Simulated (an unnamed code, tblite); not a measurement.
Removing and adding an electron: In(PH3)Et3 (C6H18InP). Charge 0, multiplicity 1. Geometry: r2SCAN-D4/def2-SVP. The unnamed code, gas phase; energy differences of separate SCF runs; the oxidised species was run as a doublet alone; the reduced species was run as a doublet alone.

```xyz
26

In    0.441    0.530    0.232
P    -1.351   -1.569   -0.662
H    -0.862   -2.894   -0.830
H    -2.019   -1.491   -1.916
H    -2.499   -1.924    0.101
C    -0.575    2.093   -0.942
C    -2.052    2.268   -0.595
H    -0.447    1.854   -2.013
H    -0.029    3.041   -0.780
H    -2.544    3.054   -1.200
H    -2.630    1.340   -0.759
H    -2.196    2.542    0.464
C     2.212   -0.478   -0.608
C     2.145   -0.676   -2.121
H     2.336   -1.445   -0.089
H     3.101    0.121   -0.340
H     3.037   -1.191   -2.527
H     1.271   -1.281   -2.425
H     2.059    0.285   -2.658
C    -0.070    0.226    2.354
C     0.267   -1.172    2.869
H    -1.144    0.447    2.486
H     0.468    0.991    2.943
H    -0.001   -1.313    3.934
H    -0.264   -1.963    2.306
H     1.344   -1.395    2.777
```

In the def2 sets In takes a core potential; there is no spin–orbit coupling. The xTB rows come from tblite. HOMO above LUMO, or a gap near zero within one spin, warns that the state may not be the lowest or that an electron is smeared out.

| level | −HOMO (eV) | vertical IE (eV) | −LUMO (eV) | vertical EA (eV) | HOMO–LUMO gap (eV) | IE − EA (eV) | remarks |
| --- | --- | --- | --- | --- | --- | --- | --- |
| GFN1-xTB | 10.00 | 12.25 | 5.75 | 3.21 | 4.25 | 9.03 | – |
| PBE-D4/def2-TZVP | 5.04 | – | 0.98 | -0.84 | 4.06 | – | HOMO above zero (-1 doublet), gap within one spin near zero (-1 doublet) |
| PBE0-D4/def2-TZVP | 6.13 | 7.73 | 0.08 | -1.03 | 6.05 | 8.76 | HOMO above zero (-1 doublet) |

**Question.** Estimate the rows for GFN2-xTB, B97M-V/def2-TZVP.

**Answer.** 
| level | −HOMO (eV) | vertical IE (eV) | −LUMO (eV) | vertical EA (eV) | HOMO–LUMO gap (eV) | IE − EA (eV) | remarks |
| --- | --- | --- | --- | --- | --- | --- | --- |
| GFN2-xTB | 9.35 | 11.63 | 6.07 | 3.58 | 3.28 | 8.05 | – |
| B97M-V/def2-TZVP | 5.30 | – | 0.94 | -0.90 | 4.36 | – | HOMO above zero (-1 doublet), gap within one spin near zero (-1 doublet) |

Run but left out: PBE-D4/def2-TZVP, B97M-V/def2-TZVP (charge +1 doublet: an occupied level 0.17 to 0.28 eV above an empty one).   A HOMO above zero means that the electron is unbound at that level or that self-interaction error raises the level; the energy of removing that electron tells which. Raw xTB energy differences between charge states are shifted by several eV; the methods need an empirical correction for them. Sets without diffuse functions give affinities that are too small. A negative affinity means that the extra electron isn't bound; its size then hangs on the basis.

Wall times with 26 atoms in the input: PBE-D4/def2-TZVP single point in the unnamed code (2 runs), 9 to 48 s each on 4 threads; B97M-V/def2-TZVP single point in the unnamed code (2 runs), 37 s to 2.9 min each on 4 threads; PBE0-D4/def2-TZVP single point in the unnamed code (3 runs), 15 s to 3.9 min each on 4 threads. They ran on Arm Neoverse V2. The hosts were shared, and the unnamed code was a development build.
